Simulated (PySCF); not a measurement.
HOSc. Atoms are numbered in the order given.

```xyz
3

Sc     0.0000     0.0000     0.5698
O      0.0000     0.0000    -1.2223
H      0.0000     0.0000    -2.1877
```
Charge 0, spin multiplicity 1.

Geometry: PBE-D3(BJ)/def2-TZVP. The multiplicity is an assumed one; other spin states were not compared.

Computed with PBE/def2-TZVPD (PySCF).

Mulliken values depend strongly on the basis, most of all with diffuse functions as here. ESP charges are fitted to the potential on shells at 1.4 to 2.0 van der Waals radii. Atomic charges (e):

```json
[
 {"atom": "Sc1", "ESP fit": "0.18", "Mulliken": "0.17", "meta-Löwdin": "0.24", "IAO": "0.22"},
 {"atom": "O2", "ESP fit": "-0.66", "Mulliken": "-0.39", "meta-Löwdin": "-0.59", "IAO": "-0.60"},
 {"atom": "H3", "ESP fit": "0.48", "Mulliken": "0.23", "meta-Löwdin": "0.36", "IAO": "0.38"}
]
```
